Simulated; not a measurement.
Consider the ligand exchange at the Si–C bond: `B[SiH2]CC` + ethanol → `B[SiH2]OCC` + ethane.

Computed with an electronic-structure code on PBE0-D4/def2-TZVP structures; ΔE is electronic, products minus reactants. CCSD(T)/CBS adds triple-zeta CCSD(T) − MP2 to the extrapolated MP2 energy (def2 sets, frozen cores). This one scheme is used for every species. DFT in def2-TZVPP. B3LYP here is the variant with VWN-RPA as its local correlation; programs differ in this. HSE06 is defined as in plane-wave codes. Each species was taken in one conformer, which may not be the lowest.

```tsv
level	ΔE (kJ/mol)	difference from CCSD(T)/CBS
LDA (SPW92)	-87.8	9.3
r2SCAN-D4	-98.0	-0.9
PBE0-D4	-90.2	6.9
B3LYP-D4	-102.2	-5.1
r2SCANh-D4	-98.0	-0.9
HSE06-D4	-90.0	7.1
PBE0	-90.0	7.1
r2SCAN0	-97.8	-0.7
CAM-B3LYP	-104.7	-7.6
CCSD(T)/def2-TZVPP	-97.3	-0.2
CCSD(T)/CBS	-97.1	0
```

Largest T1 diagnostic among the species: 0.011.

In def2-TZVPP, CCSD(T) changes the Hartree–Fock value by +17.2 kJ/mol (the triples alone add +2.0 kJ/mol) and MP2 changes it by +15.3 kJ/mol. Leaving LDA and LC-ωPBE aside and taking each functional with its dispersion term where it has one, the values, not all of them listed here, spread over 20.3 kJ/mol, from BHLYP-D4 to revPBE-D4. From BLYP to BHLYP (50 % exact exchange), in def2-TZVPP and without D4, ΔE moves by −6.8 kJ/mol.

CCSD(T)/CBS has its own doubt, a few kJ/mol and more with outer-core shells, so smaller differences from it don't rank the levels.

Wall-clock times of runs on species here (8 to 14 atoms): revPBE-D4/def2-TZVPP single point (4 runs), 0.6 to 2.7 s each; BHLYP-D4/def2-TZVPP single point (4 runs), 0.65 to 4 s each; r2SCANh-D4/def2-TZVPP single point (4 runs), 1.1 to 6.5 s each; PBE0-D4/def2-TZVP vibrational analysis (4 runs), 20 s to 3.8 min each. They ran on 2 to 4 threads of Arm Neoverse V2 (where recorded). Some hosts were shared, so the times are rough. The program was a development build.
